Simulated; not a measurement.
A set of 12 reactions (atomization), with CCSD(T)/CBS values in kJ/mol:

```json
{"reaction": "`B[O][Al]([OH])[F]` → Al• + B• + F• + 3 H• + 2 O•", "ΔE": "3315.6"}
{"reaction": "`CC(C)O[SiH2]Cl` → 3 C• + Cl• + 9 H• + O• + Si•", "ΔE": "5695.1"}
{"reaction": "`C=[C](Cl)[AlH][SiH3]` → Al• + 2 C• + Cl• + 6 H• + Si•", "ΔE": "3599.1"}
{"reaction": "`B[SiH2]OCC` → B• + 2 C• + 9 H• + O• + Si•", "ΔE": "5038.2"}
{"reaction": "`[SiH3][SiH2][AsH]S` → As• + 7 H• + S• + 2 Si•", "ΔE": "3033.6"}
{"reaction": "`OC(O)Cl` → C• + Cl• + 3 H• + 2 O•", "ΔE": "2526.7"}
{"reaction": "`C#C[SiH]1CS1` → 3 C• + 4 H• + S• + Si•", "ΔE": "3580.4"}
{"reaction": "`[SeH]C1=NCO1` → 2 C• + 3 H• + N• + O• + Se•", "ΔE": "3041.8"}
{"reaction": "`[CH3][Al]([OH])[SH]` → Al• + C• + 5 H• + O• + S•", "ΔE": "3230.3"}
{"reaction": "`[NH2][AlH][SeH]` → Al• + 4 H• + N• + Se•", "ΔE": "2112.6"}
{"reaction": "`NB(Cl)CF` → B• + C• + Cl• + F• + 4 H• + N•", "ΔE": "3430.3"}
{"reaction": "`[CH2]S(C)=O`• → 2 C• + 5 H• + O• + S•", "ΔE": "3123.1"}
```

Gas-phase electronic energies from the program, PBE0-D4/def2-TZVP geometries. CCSD(T)/CBS is the MP2 limit (def2-TZVPP, def2-QZVPP) plus CCSD(T) − MP2 in def2-TZVPP, frozen cores. This one scheme is used for every species, atoms too. DFT in def2-TZVPP. B3LYP here is the variant with VWN-RPA as its local correlation; programs differ in this. No spin–orbit coupling; open shells (•) take unrestricted orbitals. Spin–orbit coupling would lower the free atoms: a little for Al, B, C, Cl, F, O, S, Si; clearly for Se. For As, Se outer-core shells are correlated without core-valence functions, so the limit isn't a true one: a few kJ/mol of doubt a bond, and 10 to 20 or more in all where bonds break to atoms. Scalar relativity is left out up to krypton. Each species was taken in one conformer, which may not be the lowest.

**Question.** Give the mean, mean absolute and largest difference (level minus CCSD(T)/CBS, kJ/mol) for: PBE-D4, r2SCAN-D4, B3LYP-D4, PBE, r2SCAN, PBE0, B3LYP, HF/def2-TZVPP, MP2/def2-TZVPP, MP2/def2-QZVPP, SCS-MP2/def2-QZVPP, HF/CBS(def2), MP2/CBS(def2), CCSD/CBS(def2). (Best estimate.)

**Answer.** The calculation gave: 
| level | mean | mean absolute | largest |
| --- | --- | --- | --- |
| PBE-D4 | 63.9 | 66.1 | 172.5 |
| r2SCAN-D4 | 12.6 | 15.3 | 45.9 |
| B3LYP-D4 | -7.8 | 15.1 | -28.9 |
| PBE | 43.7 | 53.6 | 155.3 |
| r2SCAN | 7.7 | 12.7 | 42.0 |
| PBE0 | -20.2 | 33.4 | -72.8 |
| B3LYP | -40.4 | 40.4 | -73.9 |
| HF/def2-TZVPP | -977.9 | 977.9 | -1424.1 |
| MP2/def2-TZVPP | -37.7 | 43.6 | -130.9 |
| MP2/def2-QZVPP | 20.8 | 38.5 | 89.1 |
| SCS-MP2/def2-QZVPP | 9.4 | 16.2 | 44.5 |
| HF/CBS(def2) | -971.6 | 971.6 | -1415.3 |
| MP2/CBS(def2) | 61.0 | 67.5 | 125.4 |
| CCSD/CBS(def2) | -55.8 | 55.8 | -84.9 |

The largest T1 diagnostic in the set is 0.022, for `[CH2]S(C)=O`• (customary mark 0.045).

CCSD(T)/CBS is a level of theory with its own doubt, and the functionals carry their triple-zeta basis error, so these figures describe this set and don't rank the functionals.

Wall times of runs on species here (7 to 15 atoms): PBE-D4/def2-TZVPP single point (12 runs), 1.9 to 14 s each on 2 to 4 threads, plus one NVIDIA H100 GPU for one of the runs; PBE0-D4/def2-TZVPP single point (12 runs), 2.1 to 16 s each on 2 to 4 threads, plus one NVIDIA H100 GPU for one of the runs; r2SCAN-D4/def2-TZVPP single point (12 runs), 3.7 to 28 s each on 2 to 4 threads, plus one NVIDIA H100 GPU for one of the runs; MP2/def2-QZVPP single point (12 runs), 7.5 to 87 s each on 2 to 4 threads, plus one NVIDIA H100 GPU for one of the runs; CCSD(T)/def2-TZVPP single point (12 runs), 20 s to 7 min each on 2 to 4 threads, plus one NVIDIA H100 GPU for one of the runs; PBE0-D4/def2-TZVP vibrational analysis (8 runs), 63 s to 11 min each on 2 to 4 threads. They ran on various AMD EPYC and Arm Neoverse processors (where recorded). Some hosts and some GPUs were shared, so the times are rough. The program was a development build.
